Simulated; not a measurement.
Reactions of BFH₇NSi₂ (`N[SiH]([SiH3])BF`).

Isolated molecules relaxed with PBE0-D4/def2-TZVP; ΔE leaves out vibrations. CCSD(T)/CBS is the MP2 limit (def2-TZVPP, def2-QZVPP) plus CCSD(T) − MP2 in def2-TZVPP, frozen cores. This one scheme is used for every species. def2 core potentials past Kr. For Sb, Sn outer-core shells are correlated without core-valence functions, which leaves a few kJ/mol of doubt a bond. Each species was taken in one conformer, which may not be the lowest.

Task: Order these by ΔE at CCSD(T)/CBS, lowest first. (Best estimate.)
A. `N[SiH]([SiH3])BF` + H₂ → `N[SiH2]BF` + SiH₄
B. `N[SiH]([SiH3])BF` + `FCCCl` → `FCC[SiH3]` + `N[SiH](Cl)BF`
C. `N[SiH]([SiH3])BF` + `[F][Sb]([F])[Cl]` → `[F][Sb]([F])[SiH3]` + `N[SiH](Cl)BF`
D. `N[SiH]([SiH3])BF` + `C[SiH2]C(O)O` → `OC(O)[SiH2][SiH3]` + `C[SiH](N)BF`
E. `N[SiH]([SiH3])BF` + `BO` → `BOBF` + `N[SiH2][SiH3]`
F. `N[SiH]([SiH3])BF` + H₂S → `N[SiH]([SiH3])S` + `BF`
G. `N[SiH]([SiH3])BF` + `O=C=[N][SnH3]` → `O=C=NBF` + `N[SiH]([SiH3])[SnH3]`

Result: B (-40.4 kcal/mol), E (-35.7 kcal/mol), G (-29.1 kcal/mol), F (-22.3 kcal/mol), C (-6.4 kcal/mol), A (-4.0 kcal/mol), D (+0.5 kcal/mol).

Largest T1 diagnostic: 0.016, for `O=C=NBF`.

Wall times of runs on species here (2 to 13 atoms): PBE0-D4/def2-TZVPP single point (21 runs), 0.05 to 7.5 s each; PBE0-D4/def2-TZVP vibrational analysis (15 runs), 0.15 s to 4.6 min each. They ran on 2 to 4 threads of various AMD EPYC, Arm Neoverse and Intel Xeon processors (where recorded). Some hosts were shared, so the times are rough. The program was a development build.
